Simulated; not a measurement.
Al(SMe2)H3 (C2H9AlS). Charge 0, multiplicity 1. Geometry r2SCAN-D4/def2-SVP.

Cartesian coordinates in Å:
```
Al -0.951 0.325 -1.776
S -0.727 -0.118 0.643
C 0.409 1.216 1.112
C 0.410 -1.531 0.609
H 1.233 1.283 0.386
H 0.788 1.038 2.128
H -0.173 2.148 1.093
H 1.234 -1.335 -0.093
H 0.789 -1.725 1.622
H -0.172 -2.396 0.261
H -1.737 1.718 -1.706
H -1.732 -1.006 -2.204
H 0.630 0.382 -2.077
```

(1) Estimate the orbital energies around the gap (eV) with HF/STO-3G, PBE-D4/def2-TZVP, r2SCAN-D4/def2-TZVP, r2SCAN-D4/def2-TZVPD, ωB97X-V/def2-TZVP.

Results:

(1) 
```json
{"orbital": "HOMO−13", "HF/STO-3G": "-78.76", "PBE-D4/def2-TZVP": "-67.54", "r2SCAN-D4/def2-TZVP": "-69.41", "r2SCAN-D4/def2-TZVPD": "-69.42", "ωB97X-V/def2-TZVP": "-74.56"}
{"orbital": "HOMO−12", "HF/STO-3G": "-28.67", "PBE-D4/def2-TZVP": "-20.97", "r2SCAN-D4/def2-TZVP": "-21.95", "r2SCAN-D4/def2-TZVPD": "-21.95", "ωB97X-V/def2-TZVP": "-26.56"}
{"orbital": "HOMO−11", "HF/STO-3G": "-25.50", "PBE-D4/def2-TZVP": "-18.23", "r2SCAN-D4/def2-TZVP": "-19.18", "r2SCAN-D4/def2-TZVPD": "-19.18", "ωB97X-V/def2-TZVP": "-23.57"}
{"orbital": "HOMO−10", "HF/STO-3G": "-21.68", "PBE-D4/def2-TZVP": "-15.73", "r2SCAN-D4/def2-TZVP": "-16.45", "r2SCAN-D4/def2-TZVPD": "-16.45", "ωB97X-V/def2-TZVP": "-20.71"}
{"orbital": "HOMO−9", "HF/STO-3G": "-16.46", "PBE-D4/def2-TZVP": "-11.83", "r2SCAN-D4/def2-TZVP": "-12.30", "r2SCAN-D4/def2-TZVPD": "-12.29", "ωB97X-V/def2-TZVP": "-16.28"}
{"orbital": "HOMO−8", "HF/STO-3G": "-16.13", "PBE-D4/def2-TZVP": "-11.60", "r2SCAN-D4/def2-TZVP": "-12.05", "r2SCAN-D4/def2-TZVPD": "-12.05", "ωB97X-V/def2-TZVP": "-15.93"}
{"orbital": "HOMO−7", "HF/STO-3G": "-15.49", "PBE-D4/def2-TZVP": "-11.28", "r2SCAN-D4/def2-TZVP": "-11.71", "r2SCAN-D4/def2-TZVPD": "-11.71", "ωB97X-V/def2-TZVP": "-15.39"}
{"orbital": "HOMO−6", "HF/STO-3G": "-15.27", "PBE-D4/def2-TZVP": "-10.72", "r2SCAN-D4/def2-TZVP": "-11.15", "r2SCAN-D4/def2-TZVPD": "-11.14", "ωB97X-V/def2-TZVP": "-14.91"}
{"orbital": "HOMO−5", "HF/STO-3G": "-12.99", "PBE-D4/def2-TZVP": "-9.80", "r2SCAN-D4/def2-TZVP": "-10.16", "r2SCAN-D4/def2-TZVPD": "-10.15", "ωB97X-V/def2-TZVP": "-13.87"}
{"orbital": "HOMO−4", "HF/STO-3G": "-12.86", "PBE-D4/def2-TZVP": "-9.66", "r2SCAN-D4/def2-TZVP": "-10.00", "r2SCAN-D4/def2-TZVPD": "-10.00", "ωB97X-V/def2-TZVP": "-13.63"}
{"orbital": "HOMO−3", "HF/STO-3G": "-10.84", "PBE-D4/def2-TZVP": "-8.50", "r2SCAN-D4/def2-TZVP": "-8.81", "r2SCAN-D4/def2-TZVPD": "-8.81", "ωB97X-V/def2-TZVP": "-12.26"}
{"orbital": "HOMO−2", "HF/STO-3G": "-8.66", "PBE-D4/def2-TZVP": "-6.79", "r2SCAN-D4/def2-TZVP": "-7.07", "r2SCAN-D4/def2-TZVPD": "-7.07", "ωB97X-V/def2-TZVP": "-10.39"}
{"orbital": "HOMO−1", "HF/STO-3G": "-8.11", "PBE-D4/def2-TZVP": "-6.38", "r2SCAN-D4/def2-TZVP": "-6.69", "r2SCAN-D4/def2-TZVPD": "-6.69", "ωB97X-V/def2-TZVP": "-10.11"}
{"orbital": "HOMO", "HF/STO-3G": "-8.02", "PBE-D4/def2-TZVP": "-6.33", "r2SCAN-D4/def2-TZVP": "-6.63", "r2SCAN-D4/def2-TZVPD": "-6.64", "ωB97X-V/def2-TZVP": "-10.04"}
{"orbital": "LUMO", "HF/STO-3G": "10.85", "PBE-D4/def2-TZVP": "-1.02", "r2SCAN-D4/def2-TZVP": "-0.75", "r2SCAN-D4/def2-TZVPD": "-0.83", "ωB97X-V/def2-TZVP": "2.11"}
{"orbital": "LUMO+1", "HF/STO-3G": "11.48", "PBE-D4/def2-TZVP": "-0.51", "r2SCAN-D4/def2-TZVP": "-0.03", "r2SCAN-D4/def2-TZVPD": "-0.25", "ωB97X-V/def2-TZVP": "2.11"}
{"orbital": "LUMO+2", "HF/STO-3G": "12.24", "PBE-D4/def2-TZVP": "-0.21", "r2SCAN-D4/def2-TZVP": "0.15", "r2SCAN-D4/def2-TZVPD": "-0.03", "ωB97X-V/def2-TZVP": "2.76"}
{"orbital": "LUMO+3", "HF/STO-3G": "14.03", "PBE-D4/def2-TZVP": "0.54", "r2SCAN-D4/def2-TZVP": "1.24", "r2SCAN-D4/def2-TZVPD": "0.56", "ωB97X-V/def2-TZVP": "3.37"}
{"orbital": "LUMO+4", "HF/STO-3G": "17.49", "PBE-D4/def2-TZVP": "1.09", "r2SCAN-D4/def2-TZVP": "1.62", "r2SCAN-D4/def2-TZVPD": "0.96", "ωB97X-V/def2-TZVP": "3.83"}
{"orbital": "LUMO+5", "HF/STO-3G": "18.03", "PBE-D4/def2-TZVP": "1.13", "r2SCAN-D4/def2-TZVP": "1.68", "r2SCAN-D4/def2-TZVPD": "1.16", "ωB97X-V/def2-TZVP": "3.91"}
```

Cost: 5 timed runs behind this (inputs of 13 atoms) took 0.15 to 6.5 s of wall time each (median 4 s), on 4 threads of Arm Neoverse V1. Among them: PBE-D4/def2-TZVP single point, 1.7 s; r2SCAN-D4/def2-TZVP single point, 4 s; r2SCAN-D4/def2-TZVPD single point, 5.5 s; wB97X-V/def2-TZVP single point, 6.5 s. Launch command: `dft run in.yaml --threads 4 --pin off --events-out ev --progress --plain --max-ram 3916MiB`. This isn't a like-for-like benchmark. The hosts were shared with other jobs. The program was a development build.
